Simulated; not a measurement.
A set of 12 reactions (redistribution), with CCSD(T)/CBS values in kJ/mol:

| reaction | ΔE |
| --- | --- |
| `[CH3][GeH]([CH3])[CH3]` + `[NH2][GeH]([F])[SiH3]` → `[CH3][GeH]([CH3])[SiH3]` + `[CH3][GeH]([NH2])[F]` | -15.4 |
| `BCS[SiH](F)Cl` + `BC[SiH2]F` → `BC[SiH](F)Cl` + `BCS[SiH2]F` | 18.7 |
| `NC[Se][SiH3]` + `[GeH3][SiH2][GeH3]` → `[SiH3][Se][GeH3]` + `NC[SiH2][GeH3]` | -60.0 |
| `CO[SiH](Br)OC` + `[Ag][I]` → `CO[SiH](I)OC` + `[Br][Ag]` | 37.7 |
| `[CH3][Al]([F])[BH]O` + `BCC(C)=O` → `C[C](=O)[Al]([CH3])[F]` + `BCBO` | -43.7 |
| `[SiH3][SnH2][SiH3]` + `C[O][Sc]([Cl])[O][SiH3]` → `[SiH3][O][Sc]([Cl])[O][SiH3]` + `[CH3][SnH2][SiH3]` | -153.4 |
| `B[SiH](F)OC` + `N=CC[SiH2][SiH3]` → `B[SiH](F)CC=N` + `CO[SiH2][SiH3]` | 19.9 |
| `C[SiH2][B](N)[AlH2]` + `C[SiH](N)Cl` → `C[SiH2][SiH](C)Cl` + `N[B](N)[AlH2]` | -35.9 |
| `F[SiH2]C1=C[SiH2]1` + `[OH][InH][OH]` → `[SiH3]C1=C[SiH2]1` + `[OH][In]([OH])[F]` | 91.2 |
| `[SiH3][CH2][AlH][CH2]Cl` + `C[SiH2]C(=O)O` → `C[SiH2][AlH][CH2]Cl` + `O=C(O)C[SiH3]` | 20.8 |
| `CO[SiH](Cl)[GeH3]` + `O[AsH2]` → `O[SiH](Cl)[GeH3]` + `CO[AsH2]` | -15.8 |
| `[CH3][Al]([F])[BH]O` + `F[CH2][AlH2]` → `[CH3][Al]([F])[CH2]F` + `O[BH][AlH2]` | -2.0 |

Calculated with an electronic-structure code (gas phase, PBE0-D4/def2-TZVP geometries, no zero-point term in ΔE). CBS: MP2 limit from def2 TZ/QZ plus the TZ coupled-cluster correction, frozen cores. Functionals use def2-TZVPP. B3LYP here is the variant with VWN-RPA as its local correlation; programs differ in this. Elements past krypton have def2 core potentials. For Ag, As, Br, Ge, I, In, Sc, Se, Sn outer-core shells are correlated without core-valence functions, which leaves a few kJ/mol of doubt a bond. Scalar relativity is left out up to krypton. Each species was taken in one conformer, which may not be the lowest. Close contacts that the SMILES don't draw, and that count in the energies: S···B 2.11 Å in `BCS[SiH](F)Cl`; Cl···Al 2.48 Å in `[SiH3][CH2][AlH][CH2]Cl`; Cl···Al 2.46 Å in `C[SiH2][AlH][CH2]Cl`.

Problem. Give the mean, mean absolute and largest difference (level minus CCSD(T)/CBS, kJ/mol) for: PBE-D4, PBE0-D4, B3LYP-D4, ωB97X-V, ωB97M-V, r2SCAN, SCS-MP2/def2-TZVPP, CCSD(T)/def2-TZVPP, HF/def2-QZVPP, MP2/def2-QZVPP, SCS-MP2/def2-QZVPP, HF/CBS(def2), MP2/CBS(def2), CCSD/CBS(def2). (Best estimate.)

Solution. The program gave:
```csv
level,mean,mean absolute,largest
PBE-D4,1.6,8.2,31.1
PBE0-D4,0.9,5.6,23.0
B3LYP-D4,-0.2,3.3,12.6
ωB97X-V,-0.5,3.6,10.8
ωB97M-V,0.4,2.3,6.0
r2SCAN,0.4,3.5,12.9
SCS-MP2/def2-TZVPP,-0.8,1.9,-7.5
CCSD(T)/def2-TZVPP,0.2,1.4,3.7
HF/def2-QZVPP,-5.0,9.0,-46.0
MP2/def2-QZVPP,-0.2,3.0,-9.5
SCS-MP2/def2-QZVPP,-1.0,2.4,-9.3
HF/CBS(def2),-5.0,9.0,-46.1
MP2/CBS(def2),-0.3,3.2,-9.3
CCSD/CBS(def2),-0.8,1.9,-8.6
```

The largest T1 diagnostic in the set is 0.017, for `[OH][In]([OH])[F]` (customary mark 0.02).

CCSD(T)/CBS is a level of theory with its own doubt, and the functionals carry their triple-zeta basis error, so these figures describe this set and don't rank the functionals.

Wall times of runs on species here (2 to 14 atoms): PBE-D4/def2-TZVPP single point (47 runs), 0.7 to 20 s each on 2 to 4 threads, plus one NVIDIA H100 GPU for 6 of the runs; B3LYP-D4/def2-TZVPP single point (47 runs), 0.9 to 39 s each on 2 to 4 threads, plus one NVIDIA H100 GPU for 6 of the runs; B97M-V/def2-TZVPP single point (32 runs), 1.9 to 49 s each on 2 to 4 threads, plus one NVIDIA H100 GPU for 2 of the runs; CCSD(T)/def2-QZVPP single point (3 runs), 6.5 to 19 s each on 2 to 4 threads, plus one NVIDIA H100 GPU for one of the runs; PBE0-D4/def2-TZVP relaxation (47 runs), 4.1 s to 2.4 min each on 2 to 4 threads, plus one NVIDIA H100 GPU for 8 of the runs; PBE0-D4/def2-TZVP vibrational analysis (31 runs), 9 s to 4.3 min each on 2 to 4 threads, plus one NVIDIA H100 GPU for 3 of the runs. They ran on various AMD EPYC, Arm Neoverse and Intel Xeon processors (where recorded). Some hosts and some GPUs were shared, so the times are rough. The program was a development build.
